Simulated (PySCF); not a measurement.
Ranking problems on computed properties.

Species are written as SMILES; each is one conformer at its optimised geometry, gas phase, non-relativistic unless stated; the electronic structure was computed with PySCF and density fitting.

The conformers computed, where there is a choice (atom-mapped SMILES and torsion angles):
- `[NH2:1][CH2:2][c:3]1[cH:4][cH:5][cH:6][c:7]([Cl:8])[cH:9]1`: N1–C2–C3–C4 -88°, H–N1–C2–C3 -60°, H–N1–C2–C3 59°
- `[CH3:1][O:2][CH:3]1[CH2:4][O:5][CH2:6]1`: C1–O2–C3–C4 81°
- `[CH3:1][CH2:2]/[CH:3]=[CH:4]\[C:5]([Cl:6])=[CH:7]\[C:8]#[N:9]`: C1–C2–C3–C4 144°, C3–C4–C5–Cl6 -146°
- `[OH:1][CH2:2][C@@H:3]1[CH2:4][CH2:5][O:6]1`: O1–C2–C3–C4 53°, H–O1–C2–C3 49°
- `[CH2:1]=[N:2]/[CH:3]=[CH:4]/[F:5]`: C1–N2–C3–C4 180°

Task: Rank by dipole moment, highest first (PBE0/def2-SVPD at GFN2-xTB geometries).
A. `OC[C@@H]1CCO1`
B. `c1c(CN)cccc1Cl`
C. `CC/C=C\C(=C\C#N)Cl`
D. `CC#CC1=C(Cl)C1`
E. `COC1COC1`
F. `C(#CCCl)C#CC`

Result: C (5.70 D), F (2.67 D), E (2.37 D), D (2.03 D), A (1.87 D), B (1.56 D).

Task: By how much do the two ends of that ranking differ?

Result: By 4.14 D, between `CC/C=C\C(Cl)=C\C#N` and `NCc1cccc(Cl)c1`.

Task: Rank by HOMO–LUMO gap, lowest first (PBE0/def2-SVPD at GFN2-xTB geometries).
A. `C1(C#CC)=C(C1)Cl`
B. `COC1COC1`
C. `C(/C(Cl)=C/C#N)=C/CC`
D. `NCc1cccc(Cl)c1`
E. `OC[C@@H]1CCO1`
F. `C=N/C=C/F`

Result: C (5.18 eV), A (5.54 eV), F (6.02 eV), D (6.27 eV), B (7.98 eV), E (8.16 eV).

Task: By how much do the two ends of that ranking differ?

Result: By 2.98 eV, between `OC[C@@H]1CCO1` and `CC/C=C\C(Cl)=C\C#N`.

Task: Rank by smallest rotational constant, lowest first (GFN2-xTB).
A. `O(C1COC1)C`
B. `C=N/C=C/F`
C. `CC/C=C\C(Cl)=C\C#N`
D. `OC[C@@H]1CCO1`
E. `NCc1cccc(Cl)c1`
F. `CC#CC1=C(Cl)C1`

Result: C (0.594 GHz), E (0.675 GHz), F (0.751 GHz), A (2.103 GHz), B (2.199 GHz), D (2.775 GHz).

Task: Rank by electronic spatial extent ⟨r²⟩ about the centre of nuclear charge, lowest first (PBE0/def2-SVPD at GFN2-xTB geometries).
A. `CC#CC#CCCl`
B. `COC1COC1`
C. `NCc1cccc(Cl)c1`
D. `CC/C=C\C(Cl)=C\C#N`
E. `C=N/C=C/F`
F. `OC[C@@H]1CCO1`
G. `CC#CC1=C(Cl)C1`

Result: E (508 bohr²), F (542 bohr²), B (612 bohr²), G (1426 bohr²), C (1627 bohr²), A (1827 bohr²), D (1867 bohr²).

Task: By how much do the two ends of that ranking differ?

Result: By 1359 bohr², between `CC/C=C\C(Cl)=C\C#N` and `C=N/C=C/F`.

Task: Rank by static isotropic polarisability, lowest first (PBE0/def2-SVPD at GFN2-xTB geometries).
A. `CC#CC#CCCl`
B. `CC/C=C\C(Cl)=C\C#N`
C. `NCc1cccc(Cl)c1`
D. `C=N/C=C/F`
E. `CC#CC1=C(Cl)C1`
F. `O1[C@@H](CC1)CO`

Result: D (50.5 au), F (54.9 au), E (93.7 au), A (98.5 au), C (103.8 au), B (108.4 au).

Task: Give the two extremes of that set as polarisability volumes in Å³.

Result: `C=N/C=C/F`: 7.49 Å³; `CC/C=C\C(Cl)=C\C#N`: 16.07 Å³.

Task: Rank by lowest triplet excitation (Tamm–Dancoff), lowest first (TDA PBE0/def2-SVPD at GFN2-xTB geometries).
A. `CC#CC1=C(Cl)C1`
B. `C=N/C=C/F`
C. `CC#CC#CCCl`
D. `CC/C=C\C(Cl)=C\C#N`
E. `OC[C@@H]1CCO1`
F. `COC1COC1`

Result: D (2.83 eV), A (3.04 eV), B (3.25 eV), C (3.63 eV), F (6.49 eV), E (6.60 eV).

Task: By how much do the two ends of that ranking differ?

Result: By 3.77 eV, between `OC[C@@H]1CCO1` and `CC/C=C\C(Cl)=C\C#N`.

Run times: 7 timed runs behind this (TDDFT PBE0/def2-SVPD; inputs of 9 to 17 atoms) took 14 to 51 s of wall time each (median 26 s), on one thread of various AMD EPYC, Arm Neoverse and Intel Xeon processors. The hosts were shared, so the times are rough.
